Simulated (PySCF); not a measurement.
A PySCF script (with the pyscf-properties extension) for the NMR shieldings of SMILES C#C[B@@H-]([AsH2])[AsH2+]C, C3H9As2B, on a GFN2-xTB geometry:

```python
import basis_set_exchange as bse
import numpy as np
from pyscf import gto, dft
from pyscf.prop import nmr

atoms = """
C    -2.570647   -2.174467   -0.349273
C    -1.879188   -1.207417   -0.542462
B    -1.020921    0.054502   -0.768278
As   -1.438985    1.605292    0.573517
As    0.894662   -0.588934   -0.161014
C     2.449502    0.597858   -0.077713
H    -3.189522   -3.012537   -0.198304
H    -0.899690    0.390487   -1.907419
H    -2.545469    2.199066   -0.265420
H    -0.469664    2.580993   -0.090716
H     1.515430   -1.807550   -0.761910
H     0.942386   -1.140033    1.220151
H     3.328200    0.083284    0.308896
H     2.212192    1.445107    0.568847
H     2.667299    0.982337   -1.076469
"""
names = dict.fromkeys(["C", "B", "As", "H"], "pcSseg-1")
basis = {el: gto.basis.parse(bse.get_basis(n, elements=[el], fmt="nwchem")) for el, n in names.items()}
mol = gto.M(atom=atoms, basis=basis, charge=0, verbose=0)
mf = dft.RKS(mol, xc="PBE0")
mf.grids.level = 2
mf.grids.alignment = dft.numint.BLKSIZE   # the property module wants whole blocks of grid points
mf.conv_tol = 1e-9
mf.kernel()

calc = nmr.RKS(mf)   # GIAO
C = mf.mo_coeff
Co = C[:, mf.mo_occ > 0]
resp = mf.gen_response(singlet=True, hermi=2)
def vind(x):   # induced exchange potential for any number of trial vectors
    d = np.einsum("pi,xij,qj->xpq", C, 2 * x.reshape(-1, C.shape[1], Co.shape[1]), Co, optimize=True)
    return np.einsum("xpq,pi,qj->xij", resp(d - d.transpose(0, 2, 1)), C, Co, optimize=True).ravel()
mo1, _ = nmr.rhf.solve_mo1(calc, with_cphf=vind)
sigma = calc.kernel(mo1)
for i, s in enumerate(sigma):   # ppm
    print("%2d %-2s %9.2f" % (i, mol.atom_pure_symbol(i), np.trace(s) / 3))
```

Q: What are the results?

A: 
```
 0 C      89.09
 1 C      91.44
 2 B     131.98
 3 As   1879.08
 4 As   1539.40
 5 C     184.07
 6 H      29.76
 7 H      28.31
 8 H      29.22
 9 H      29.73
10 H      27.10
11 H      27.54
12 H      30.28
13 H      30.26
14 H      30.45
```

These numbers come from an equivalent density-fitted implementation of the same equations, which agrees with the script to about 0.01 ppm for H and up to a few tenths of a ppm for heavy atoms, so last digits may differ.

Relativistic effects, spin–orbit coupling among them, are left out; they matter for As and for the light atoms bonded to it.

Size and cost of the density-fitted run: 195 basis functions, 68 s wall time on 1 thread of an Arm Neoverse N1, shared host; peak memory 0.83 GiB.
